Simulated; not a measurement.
Abstraction of H: SiH3(GeH3) + C2H2FSn → GeH3(SiH2) + C2H3FSn

Species: SiH3(GeH3), singlet; C2H2FSn `C#[C][SnH][F]`, doublet; GeH3(SiH2), doublet; C2H3FSn `C#[C][SnH2][F]`, singlet. A radical takes H: the energy is the difference in strength between the Si–H bond broken and the Sn–H bond made.

Shapes, held fixed at every level: PBE0-D4/def2-TZVP. Programs: an electronic-structure code. The zero-point and thermal change to 298 K, harmonic and unscaled (PBE0-D4/def2-TZVP), is -3.1 kJ/mol.

| level | kind | ΔH(298 K) (kJ/mol) | less CCSD(T)/def2-TZVPP | core time (sum over the molecules) |
| --- | --- | --- | --- | --- |
| SPW92/def2-TZVPP | LDA | +60.7 | +9.6 | 11 s |
| PBE-D4/def2-TZVPP | GGA | +61.1 | +10.0 | 21 s |
| B3LYP-D4/def2-TZVPP | global hybrid | +64.1 | +13.0 | 36 s |
| PBE0-D4/def2-TZVPP | global hybrid | +55.2 | +4.1 | 26 s |
| wB97M-V/def2-TZVPP | range-separated hybrid | +63.5 | +12.4 | 94 s |
| wB97X-V/def2-TZVPP | range-separated hybrid | +56.7 | +5.6 | 69 s |
| CCSD/def2-TZVPP | coupled cluster or CI | +50.5 | -0.6 | – |
| CCSD(T)/def2-TZVPP | coupled cluster or CI | +51.1 | 0.0 | 15 min |

The highest level, CCSD(T)/def2-TZVPP, gives ΔH(298 K) = +51.1 kJ/mol; the levels span +50.5 to +64.1. The column of differences is taken from that level and isn't an error. No measured value is set beside it here. Open shells run unrestricted unless RO is named. For atoms past krypton def2 sets carry core potentials with scalar relativity. Relativity is left out for Ge unless named. Correlated rows may include outer-core shells of Ge, Sn, which these sets cover unevenly. Core time is wall time times threads, on shared x86 and Arm servers, and rough.

Cost: 32 timed runs behind this (inputs of 6 to 8 atoms) took 0.45 s to 3.2 min of wall time each (median 4.3 s), on 2 to 4 threads of AMD EPYC 7R13 (where recorded), plus one NVIDIA H100 GPU for one of the runs. For example: PBE-D4/def2-TZVPP single point (4 runs), 0.8 to 4.1 s each on 2 to 4 threads; PBE0-D4/def2-TZVP vibrational analysis (4 runs), 26 s to 3.2 min each on 2 to 4 threads. This isn't a like-for-like benchmark. Some hosts and some GPUs were shared with other jobs. The program was a development build.
